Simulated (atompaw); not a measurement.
# Scattering properties, PAW (atompaw) potential for nitrogen (N)

* Element: nitrogen
* Generator: atompaw 4.2.0.5
* Type: PAW
* Functional: LDA (PW92)
* Relativity: scalar-relativistic
* Frozen core: [He]
* Valence charge: 5
* Reference configuration: 2s2 2p3
* Partial waves: 2s (bound): rc 1.10 bohr; 2s channel at 0.4 Ry: rc 1.10 bohr; 2p (bound): rc 2.90 bohr; 2p channel at 3.8 Ry: rc 2.90 bohr; 3d channel at 0.45 Ry: rc 2.90 bohr; 3d channel at 2.4 Ry: rc 2.30 bohr
* Local potential: troulliermartins scheme with l = 3 at -0.5 Ry, radius 2.75 bohr
* Core correction: smooth core density matched at 2.55 bohr
* Augmentation charge: besselshape compensation charge, radius 2.85 bohr; PAW radius 2.90 bohr; waves and projectors: custom rrkj gramschmidtortho

The phase is arctan(r·u′/u) with u = r·R(r), unwrapped; energies in Ry, scanned from -3 to 5 Ry. A pole is an energy at which the radial function vanishes at the test radius. The pseudo phase is shifted by a multiple of π to meet the all-electron one at the reference energy, and phase errors are pseudo minus all-electron; the curves can meet again beyond the range given. Levels narrower than the energy grid can be missing from the lists of poles.

| channel | radius (bohr) | reference energy (Ry) | poles, all-electron | poles, pseudo | unbroken range about the reference energy with phases within 0.05 rad | phase error 1 Ry above the reference energy (rad) |
| --- | --- | --- | --- | --- | --- | --- |
| s | 2.90 | -1.35 | -1.25, 3.01 | -1.25, 3.00 | the whole range | -0.000 |
| p | 2.90 | -0.53 | -0.37, 3.20 | -0.34, 3.27 | -0.6 to -0.3 | +0.191 |
| d | 2.90 | 0.45 | 2.55 | 2.55 | below 4.0 | +0.001 |

Phases in the d channel:

```
E (Ry)  all-electron  pseudo
 -3.00         1.386   1.386
 -2.52         1.372   1.372
 -2.04         1.354   1.354
 -1.56         1.331   1.331
 -1.08         1.298   1.299
 -0.60         1.250   1.250
 -0.12         1.168   1.168
  0.36         0.992   0.992
  0.84         0.428   0.429
  1.32        -0.856  -0.855
  1.80        -1.340  -1.340
  2.28        -1.511  -1.511
  2.76        -1.611  -1.611
  3.24        -1.699  -1.696
  3.72        -1.816  -1.803
  4.20        -2.082  -1.999
  4.68        -3.238  -2.597
```

Timing: the atompaw run behind this took 2.9 s (wall time) on one thread (processor not recorded).
